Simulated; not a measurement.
Neutral platinum, 78 electrons, occupied as [Xe] 4f14 5d9 6s1 (the NIST ground configuration). Calculated with a radial shooting solver on a logarithmic mesh with Libxc functionals: scalar-relativistic Kohn-Sham, PBEsol, spin-polarised, spherical densities, finite nucleus; open shells are filled with parallel spins first (spin-orbit coupling, left out, can overturn this in heavy ions); Fermi nuclear charge, rms radius 5.427 fm.

X-ray form factor f0, the Fourier transform of the density (f0(0) = 78):

sin(theta)/lambda (1/angstrom),f0 (electrons)
0.05,76.916
0.1,74.072
0.15,70.292
0.2,66.240
0.25,62.271
0.3,58.529
0.4,51.879
0.5,46.285
0.6,41.556
0.8,33.897
1,27.890
1.25,22.303
1.5,18.586
2,14.526

Timing: the run behind this took 0.43 s (wall time) on one thread (processor not recorded).
